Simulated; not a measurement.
Effect of the nuclear size on the actinium ion Ac2+, [Rn] 7s1. All-electron calculation, Dirac Kohn-Sham, PBE, spin-unpolarised, spherical densities, finite nucleus; Fermi nuclear charge, rms radius 5.6697 fm. Program: a radial shooting solver on a logarithmic mesh with Libxc functionals. The rms radius is varied about that value; shifts are against it.

rms radius (fm) = 4.5981: total energy shift (eV) -92.9; density at nucleus (e/bohr^3) 5.408e+06; 1s1/2 shift (meV) -36300; 2s1/2 shift (meV) -5920; 5p1/2 shift (meV) -0.299; 6s1/2 shift (meV) -15.4; 6p1/2 shift (meV) 1.19; 7s1/2 shift (meV) -2.43; 7p1/2 (empty) shift (meV) 0.444
rms radius (fm) = 5.4713: total energy shift (eV) -17.9; density at nucleus (e/bohr^3) 4.937e+06; 1s1/2 shift (meV) -6990; 2s1/2 shift (meV) -1140; 5p1/2 shift (meV) -0.061; 6s1/2 shift (meV) -2.96; 6p1/2 shift (meV) 0.228; 7s1/2 shift (meV) -0.468; 7p1/2 (empty) shift (meV) 0.086
rms radius (fm) = 5.6697: total energy shift (eV) 0; density at nucleus (e/bohr^3) 4.846e+06; 1s1/2 shift (meV) 0.000; 2s1/2 shift (meV) 0.000; 5p1/2 shift (meV) 0.000; 6s1/2 shift (meV) 0.000; 6p1/2 shift (meV) 0.000; 7s1/2 shift (meV) 0.000; 7p1/2 (empty) shift (meV) 0.000
rms radius (fm) = 6.0269: total energy shift (eV) 33.0; density at nucleus (e/bohr^3) 4.693e+06; 1s1/2 shift (meV) 12900; 2s1/2 shift (meV) 2100; 5p1/2 shift (meV) 0.117; 6s1/2 shift (meV) 5.45; 6p1/2 shift (meV) -0.420; 7s1/2 shift (meV) 0.863; 7p1/2 (empty) shift (meV) -0.157
rms radius (fm) = 6.4521: total energy shift (eV) 73.5; density at nucleus (e/bohr^3) 4.528e+06; 1s1/2 shift (meV) 28700; 2s1/2 shift (meV) 4680; 5p1/2 shift (meV) 0.269; 6s1/2 shift (meV) 12.1; 6p1/2 shift (meV) -0.935; 7s1/2 shift (meV) 1.92; 7p1/2 (empty) shift (meV) -0.351

Slopes of the eigenvalues against <r^2> in GHz/fm^2, as finite differences over the two radii next to the reference (eigenvalue slopes, not the field-shift constants of lines): 1s1/2 753000, 2s1/2 123000, 5p1/2 6.75, 6s1/2 318, 6p1/2 -24.6, 7s1/2 50.4, 7p1/2 (empty) -9.20.

Run times: 5 timed runs behind this took 0.21 to 0.22 s of wall time each (median 0.21 s), on one thread (processor not recorded).
